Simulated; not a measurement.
Th2+, configuration [Rn] 5f1 6d1.

All-electron calculation, Dirac Kohn-Sham, PBE, spin-unpolarised, spherical densities, point nucleus; open shells are shared between the two j in proportion to 2j + 1. Program: a radial shooting solver on a logarithmic mesh with Libxc functionals.

Energy parts (hartree):
total: -26535.8474
kinetic: 32188.2067
electron-nucleus: -68165.8181
Hartree: 9901.2119
exchange-correlation: -459.4479

Orbitals (lengths in bohr, moments of r in powers of bohr; r(90%) holds 90 % of the orbital's charge):
orbital      occ.  eigenvalue (hartree)  r(90%)       <r^4>      <r>   <1/r>
1s1/2           2             -4036.023  0.0260   2.195e-07  0.01409   118.3
2s1/2           2             -747.8098  0.0923  0.00003014  0.05841   29.75
2p1/2           2             -720.4051  0.0801  0.00001738  0.04745   29.64
2p3/2           4             -594.1729  0.0933  0.00003171  0.05741   22.21
3s1/2           2             -187.5959   0.224    0.001075   0.1520   10.84
3p1/2           2             -175.1896   0.216   0.0009162   0.1430   10.74
3p3/2           4             -146.2755   0.241    0.001421   0.1610   8.775
3d3/2           4             -126.5474   0.216   0.0009057   0.1390   8.678
3d5/2           6             -120.6178   0.223    0.001028   0.1443   8.274
4s1/2           2             -47.38254   0.475     0.02212   0.3314   4.639
4p1/2           2             -41.83929   0.479     0.02270   0.3303   4.525
4p3/2           4             -34.38835   0.529     0.03397   0.3663   3.850
4d3/2           4             -25.53483   0.540     0.03627   0.3643   3.667
4d5/2           6             -24.15760   0.556     0.04062   0.3753   3.526
4f5/2           6             -12.54521   0.572     0.04573   0.3677   3.248
4f7/2           8             -12.19417   0.580     0.04835   0.3732   3.194
5s1/2           2             -10.66576   0.987      0.4179   0.6983   2.036
5p1/2           2              -8.56009    1.04      0.5113   0.7293   1.922
5p3/2           4              -6.85711    1.15      0.7737   0.8088   1.675
5d3/2           4              -3.78882    1.34       1.390   0.9168   1.448
5d5/2           6              -3.53970    1.38       1.578   0.9457   1.396
6s1/2           2              -2.04603    2.21       10.39    1.553  0.8534
6p1/2           2              -1.45215    2.50       17.03    1.741  0.7528
6p3/2           4              -1.17591    2.82       27.68    1.964  0.6545
6d3/2         0.4              -0.51707    4.20       131.7    2.817  0.4496
5f5/2    0.428571              -0.51077    2.69       24.82    1.638  0.8221
6d5/2         0.6              -0.49514    4.35       151.4    2.921  0.4325
5f7/2    0.571429              -0.48877    2.78       28.22    1.686  0.7998

The highest occupied level is 5f7/2 at -13.300 eV. Summed over all electrons, <r^2> = 63.01 bohr^2, which gives a Langevin (diamagnetic) susceptibility term of -49.9 x 10^-6 cm^3/mol.

Run time: the calculation behind this needed 0.22 s of wall time on one thread of Arm Neoverse V2. The host was shared with other jobs, which can slow a run.
